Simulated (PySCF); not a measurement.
# Electron correlation in In (indium, neutral)

[Kr] 4d10 5s1 5p1 6s1, high-spin 4P determinant (an excited configuration). All numbers are calculated (PySCF 2.14, the spin-free X2C one-electron Hamiltonian (Gaussian nucleus), in x2c-TZVPPall with one added diffuse shell each of s, p, d, f type (9s7p5d3f, 76 functions)). Frozen: [Ar] 3d10; 21 electrons correlated.

| level | correlation energy (mhartree) |
| --- | --- |
| CCSD | -308.97 |
| (T) | -6.24 |
| CCSD(T) | -315.21 |

Diagnostics: T1 = 0.011, D1 = 0.0503, largest double amplitude 0.032.

Problem. Is a single reference adequate?

Solution. Yes, within this model without spin-orbit coupling: T1 lies below 0.03 and no double amplitude reaches 0.07.

This basis was not built for core-valence correlation, so the inner-shell part is incomplete.
